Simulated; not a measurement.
Results of a calculation; reference values are marked as such.
Species: Np3+. Configuration: [Rn] 5f4. Level of theory: scalar-relativistic Kohn-Sham, BP86, spin-polarised, spherical densities, finite nucleus; open shells are filled with parallel spins first (spin-orbit coupling, left out, can overturn this in heavy ions); Fermi nuclear charge, rms radius 5.7436 fm (a radial shooting solver on a logarithmic mesh with Libxc functionals).

Normalised radial functions P(r) = r R(r), r in bohr:

r,6s up,6p up,6p down
0.001744,0.0959,0.0056,0.0055
0.002326,0.1102,0.0088,0.0086
0.003128,0.1234,0.0139,0.0136
0.004205,0.1324,0.0218,0.0215
0.005608,0.1329,0.0335,0.0329
0.00754,0.1193,0.0509,0.0500
0.01014,0.0853,0.0751,0.0738
0.01352,0.0280,0.1049,0.1030
0.01818,-0.0532,0.1384,0.1359
0.02444,-0.1407,0.1644,0.1615
0.0326,-0.1965,0.1641,0.1612
0.04383,-0.1733,0.1131,0.1110
0.05892,-0.0357,-0.0024,-0.0023
0.07859,0.1644,-0.1470,-0.1444
0.1057,0.2817,-0.2322,-0.2280
0.1421,0.1339,-0.1346,-0.1321
0.1895,-0.2127,0.1271,0.1249
0.2547,-0.3878,0.3240,0.3182
0.3425,-0.0507,0.1575,0.1544
0.4568,0.4673,-0.2714,-0.2669
0.6142,0.4708,-0.4812,-0.4718
0.8257,-0.2218,-0.1065,-0.1024
1.101,-0.8914,0.5330,0.5254
1.481,-0.9696,0.8975,0.8882
1.991,-0.5786,0.7637,0.7670
2.655,-0.2079,0.4062,0.4176
3.57,-0.0392,0.1261,0.1343
4.799,-0.0034,0.0209,0.0235

6s up: eigenvalue -73.870 eV, 5 radial nodes at r = 0.0151, 0.0622, 0.160, 0.352, 0.763 bohr, <r> = 1.43 bohr, 90 % of the charge inside 2.02 bohr. 6p up: eigenvalue -47.479 eV, 4 radial nodes at r = 0.0586, 0.167, 0.383, 0.867 bohr, <r> = 1.74 bohr, 90 % of the charge inside 2.49 bohr. 6p down: eigenvalue -45.759 eV, 4 radial nodes at r = 0.0586, 0.167, 0.383, 0.867 bohr, <r> = 1.76 bohr, 90 % of the charge inside 2.52 bohr.

The calculation behind this took 0.29 s (wall time) on one thread of AMD EPYC 7R43. The host was shared, so the time is rough.
